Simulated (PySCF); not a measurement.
PySCF was given this input:
```python
from pyscf import gto, scf, mcscf
import numpy

mol = gto.M(
    atom='''
F     0.000000    0.000000   -2.925499
B     0.000000    0.000000    0.000000
F     0.000000    0.000000    1.218958
''',
    basis='def2-svp',
    charge=1,
    spin=0,
    verbose=4,
)

mf = scf.RHF(mol)
mf.kernel()
mc = mcscf.CASSCF(mf, 2, 2)
mc.fix_spin_(ss=0.0)
mc.kernel()
occ = numpy.linalg.eigvalsh(mc.fcisolver.make_rdm1(mc.ci, mc.ncas, mc.nelecas))[::-1]
ss = mc.fcisolver.spin_square(mc.ci, mc.ncas, mc.nelecas)[0]
print('natural occupations', occ.round(4), ' <S^2>', round(ss, 4))
```

Task: Estimate the nuclear repulsion energy that CASSCF(2,2)/def2-SVP (PySCF) returns for this input.

Result: 38.0176 Eh

Task: Give the number of basis functions at the level CASSCF(2,2)/def2-SVP.

Result: 42

Task: Give the SCF-reference Mulliken (on the basis functions themselves) charges in atom order at the level CASSCF(2,2)/def2-SVP.

Result: F1 0.19, B2 0.69, F3 0.12

Task: Give the natural occupations of the active orbitals at the level CASSCF(2,2)/def2-SVP.

Result: 1.20, 0.80
